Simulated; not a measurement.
Isoelectronic series with 83 electrons, all held in the configuration [Hg] 6p3, which need not be the ground one along the series. Method: Dirac Kohn-Sham, BLYP, spin-unpolarised, spherical densities, point nucleus; open shells fill j = l - 1/2 first; computed with a radial shooting solver on a logarithmic mesh with Libxc functionals. Total energies (hartree) and mean radii <r> (bohr):

Bi: E (hartree) -21582.6388; 6p3/2 3.288; 6p1/2 2.798
Rn3+: E (hartree) -23620.4009; 6p3/2 2.243; 6p1/2 2.024
Ac6+: E (hartree) -25779.8947; 6p3/2 1.838; 6p1/2 1.675
U9+: E (hartree) -28066.2836; 6p3/2 1.589; 6p1/2 1.451
Am12+: E (hartree) -30485.8112; 6p3/2 1.413; 6p1/2 1.289
Cf15+: E (hartree) -33045.9288; 6p3/2 1.278; 6p1/2 1.163
Md18+: E (hartree) -35755.5598; 6p3/2 1.170; 6p1/2 1.061
Rf21+: E (hartree) -38625.4942; 6p3/2 1.082; 6p1/2 0.9755
Bh24+: E (hartree) -41668.9617; 6p3/2 1.007; 6p1/2 0.9026
Ds27+: E (hartree) -44902.4747; 6p3/2 0.9425; 6p1/2 0.8392
Lv33+: E (hartree) -52030.5238; 6p3/2 0.8372; 6p1/2 0.7330

Cost: 11 timed runs behind this took 0.2 to 0.21 s of wall time each (median 0.21 s), on one thread (processor not recorded).
